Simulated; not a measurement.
`F[SiH2][SiH2]F` + `BC(=C)O` → `BC(=C)O[SiH2]F` + `F[SiH3]`  (cleavage of the Si–Si bond)

Program: an electronic-structure code. Geometries: PBE0-D4/def2-TZVP. ΔE: electronic, gas phase. CCSD(T)/CBS adds triple-zeta CCSD(T) − MP2 to the extrapolated MP2 energy (def2 sets, frozen cores). This one scheme is used for every species. Functionals use def2-TZVPP. Each species was taken in one conformer, which may not be the lowest.

(1) Is it downhill or uphill in electronic energy at CCSD(T)/CBS, and by how much? (Best estimate.)

(2) What do these levels give: PBE, r2SCAN, MP2/def2-TZVPP, SCS-MP2/def2-TZVPP, SCS-MP2/def2-QZVPP, HF/CBS(def2)? (Estimate.)

Largest T1 diagnostic among the species: 0.013.

## Answers

(1) Computed: Downhill: ΔE = -1.24 eV.

(2) The calculation gave: PBE -0.91, r2SCAN -1.15, MP2/def2-TZVPP -1.36, SCS-MP2/def2-TZVPP -1.36, SCS-MP2/def2-QZVPP -1.36, HF/CBS(def2) -1.43 eV.

In def2-TZVPP, CCSD(T) changes the Hartree–Fock value by +0.14 eV (the triples alone add +0.02 eV) and MP2 changes it by +0.05 eV. From PBE to PBE0 (25 % exact exchange), in def2-TZVPP and without D4, ΔE moves by −0.10 eV. The D4 term adds −0.04 eV with B3LYP and −0.02 eV with PBE0; it sums over pairs of atoms, weighted by their polarisabilities, and B3LYP, whose exchange is more repulsive, gets the larger term.

B3LYP here is the variant with VWN-RPA as its local correlation; programs differ in this.

Wall times of runs on species here (5 to 12 atoms): PBE0-D4/def2-TZVPP single point (4 runs), 0.55 to 15 s each on 2 to 4 threads; PBE0-D4/def2-TZVP vibrational analysis (2 runs), 7.5 s to 6.5 min each on 2 threads. They ran on various AMD EPYC, Arm Neoverse and Intel Xeon processors (where recorded). Some hosts were shared with other jobs. The program was a development build.
